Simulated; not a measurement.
Ideal-gas functions of CH5NSSi, SMILES `SC1N[SiH2]1` at 600 K and 1 bar, from a frequency run at PBE0-D4/def2-TZVP.

Molar mass 91.21 g/mol, point group C1 (symmetry number 1), electronic degeneracy 1, moments of inertia 44.626, 178.599, 201.196 u Å². Harmonic wavenumbers (cm⁻¹, unscaled): 193, 289, 345, 440, 547, 636, 676, 716, 735, 807, 918, 941, 1037, 1099, 1155, 1265, 2260, 2279, 2659, 3141, 3600.

Use S(trans) = R[1.5 ln M + 2.5 ln T − 1.1517]; rotational temperatures θ = 24.2544 K / I; S(rot) = R[ln(√π/σ · √(T³/θAθBθC)) + 1.5]; for each mode x = 1.438777 ν̃/T, S = R[x/(eˣ − 1) − ln(1 − e⁻ˣ)] and H = RT x/(eˣ − 1); 1 cm⁻¹ = 0.0119627 kJ/mol; R = 8.31446 J/(mol·K).

Q: By hand: the entropy, in J/(mol·K).

A: Translation 179.7. Rotation: θ = 0.5435, 0.1358, 0.1206 K, giving 116.6. Vibration, mode by mode: 14.79, 11.53, 10.12, 8.24, 6.63, 5.57, 5.15, 4.77, 4.60, 4.01, 3.25, 3.11, 2.60, 2.31, 2.08, 1.69, 0.24, 0.23, 0.10, 0.04, 0.01, in all 91.1. Electronic 0.0. Sum 387.4 J/(mol·K).

Q: By hand: H − E and G − E in kJ/mol, counted from the electronic energy.

A: Zero-point energy ½ × 25738 × 0.0119627 = 153.9; thermal vibration 32.1; translation, rotation and pV give 4 RT = 20.0. H − E = 206.0 kJ/mol, and G − E = 206.0 − 600 × 387.4/1000 = -26.4 kJ/mol.

Vibration gives 24 % of the entropy. The sum counts one conformer and one mirror image; others add a mixing term.

Wall-clock times of runs on this molecule (9 atoms): PBE0-D4/def2-TZVP relaxation, 39 s; PBE0-D4/def2-TZVP vibrational analysis, 2.7 min. They ran on 2 threads of Arm Neoverse V1. The hosts were shared, and the program was a development build.
